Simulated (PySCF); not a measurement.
**Finite-field polarisability of V(2+) (vanadium, charge +2)**

[Ar] 3d3, high-spin 4F determinant. All numbers are calculated (PySCF 2.14, no relativity, point nucleus, in dyall-av2z (16s12p7d2f, 101 functions)). Frozen: [Ar]. Energy changes in a uniform field (μhartree):

```csv
axis,F (au),HF,MP2,CCSD,CCSD(T)
x,0.0072,-99.473,-102.626,-104.097,-104.226
x,0.0144,-398.042,-410.675,-416.571,-417.088
y,0.0072,-99.473,-102.626,-104.097,-104.226
y,0.0144,-398.042,-410.675,-416.571,-417.088
z,0.0072,-99.473,-102.626,-104.097,-104.226
z,0.0144,-398.042,-410.675,-416.571,-417.088
```

Q: Derive α along x at CCSD(T) from the two fields.

A: With ΔE = −αF²/2 − γF⁴/24, α = −(16 ΔE(F) − ΔE(2F))/(6F²) = 4.020 bohr³.

Q: And the mean polarisability at each level?

A: HF 3.837, MP2 3.959, CCSD 4.016, CCSD(T) 4.020 bohr³.

A double-zeta set is small for polarisabilities.
